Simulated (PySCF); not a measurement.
# Telling isomers of C4H4O3Si apart by NMR

- GFN2-xTB geometry
- σ from GIAO-PBE0/pcSseg-1
- run in PySCF
- equivalent nuclei averaged, relativity neglected, single conformer, no solvent model

Chemical shifts δ = σref − σ; 1H (31.72 ppm) and 13C (186.93 ppm) vs TMS, all at this level. Where no couplings were computed, multiplicities follow the n + 1 count of equivalent neighbours, and m marks all less simple cases (inequivalent or close neighbours, rings, F or P nearby). Acid and N–H amide carbonyl carbons lie up to 10 ppm further downfield in solution (hydrogen bonding). Shifts are as computed. Against solution values, carbons near 30 ppm lie about +3 ppm off and those near 130 ppm about +5 ppm. Of 1309 compounds with measured shifts, 239 miss one by over three times the rms of a fit or turn the order of signals round; such compounds aren't used in these exercises. OH and NH positions are gas-phase values without hydrogen bonding to other molecules.

(1) Tabulate the signals of `O=C(O)C1=C[SiH2]C1=O`, `O=C=C1CC(=O)[SiH2]O1`, `O=COC1=C[SiH2]C1=O` and their relative energies.

(2) What is the quickest way to tell O=C=C1CC(=O)[SiH2]O1 from O=COC1=C[SiH2]C1=O?

(3) What is the quickest way to tell O=C(O)C1=C[SiH2]C1=O from O=C=C1CC(=O)[SiH2]O1?

(4) What is the quickest way to tell O=C(O)C1=C[SiH2]C1=O from O=COC1=C[SiH2]C1=O?

Answers

(1) 
```tsv
SMILES	carbon types	δC	δH	E rel. (kcal/mol)
O=C(O)C1=C[SiH2]C1=O	3×C 1×CH	213.5, 199.0, 173.0, 164.6	10.23 (t, 1H), 6.67 (br s, 1H), 5.27 (m, 2H)	0.0
O=C=C1CC(=O)[SiH2]O1	3×C 1×CH2	254.6, 248.0, 91.2, 41.8	4.85 (s, 2H), 3.64 (s, 2H)	7.4
O=COC1=C[SiH2]C1=O	2×C 2×CH	215.6, 171.6, 166.4, 163.4	9.36 (t, 1H), 8.24 (s, 1H), 5.05 (m, 2H)	11.3
```

Energies are electronic energies at PBE0/pcSseg-1 on these geometries, without zero-point or thermal terms, each for the one conformer computed, which needn't be the lowest.

(2) Both give the same number of carbon signals, but DEPT or the intensities differ. The first has a terminal carbon of a ketene (C) at 91.2 ppm, the second an alkene carbon bearing oxygen (C) at 171.6 ppm. Their most deshielded carbons lie at 254.6 and 215.6 ppm. In the proton spectra the most deshielded non-exchanging signals are 4.85 (s, 2H) and 9.36 (t, 1H).

(3) Both give the same number of carbon signals, but DEPT or the intensities differ. The first has a β carbon of a C=C–C=O unit (CH) at 199.0 ppm, the second a terminal carbon of a ketene (C) at 91.2 ppm. Their most deshielded carbons lie at 213.5 and 254.6 ppm. In the proton spectra the most deshielded non-exchanging signals are 10.23 (t, 1H) and 4.85 (s, 2H).

(4) Both give the same number of carbon signals, but DEPT or the intensities differ. The first has a β carbon of a C=C–C=O unit (CH) at 199.0 ppm, the second an ester carbonyl carbon (CH) at 163.4 ppm. Their most deshielded carbons lie at 213.5 and 215.6 ppm. In the proton spectra the most deshielded non-exchanging signals are 10.23 (t, 1H) and 9.36 (t, 1H).

Timing: 3 timed runs behind this (PBE0/pcSseg-1 NMR shielding; inputs of 12 atoms) took 40 to 69 s of wall time each, on one thread of Arm Neoverse N1 or Intel Xeon at 2.5 GHz. The hosts were shared with other jobs.
